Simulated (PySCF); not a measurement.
The scaffold formyl-X carries different groups X. Isolated molecules, 0 K electronic values unless said otherwise. One relaxed conformer stands for each flexible species; it need not be the lowest. Strings in code marks are SMILES.

Computed with M06-2X/def2-TZVP // B3LYP-D3(BJ)/def2-TZVP in PySCF. Delta-SCF ions had no search for a lower state. Excitations are Tamm–Dancoff values on a coarser integration grid. The basis has no diffuse functions, so Rydberg states are missing or too high.

```csv
species,vertical ionisation energy (Delta-SCF) (eV),T1 excitation (TDA) (eV),HOMO (eV),S1–T1 gap (TDA) (eV)
X = isopropyl,___,3.60,-8.88,___
X = selanyl (`O=C[SeH]` (O–C–Se–H torsion 180°)),9.96,___,-8.72,___
X = carbamoyl (`O=CC(=O)N` (O–C–C–O torsion 180°)),10.35,2.85,-9.26,0.48
X = thioformyl (`O=CC=S` (O–C–C–S torsion 180°)),9.86,1.31,-8.58,0.45
```

### Question
Complete the blanks.

### Answer

- X = isopropyl, vertical ionisation energy (Delta-SCF) (eV): 9.87
- X = isopropyl, S1–T1 gap (TDA) (eV): 0.50
- X = selanyl (`O=C[SeH]` (O–C–Se–H torsion 180°)), T1 excitation (TDA) (eV): 3.82
- X = selanyl (`O=C[SeH]` (O–C–Se–H torsion 180°)), S1–T1 gap (TDA) (eV): 0.42
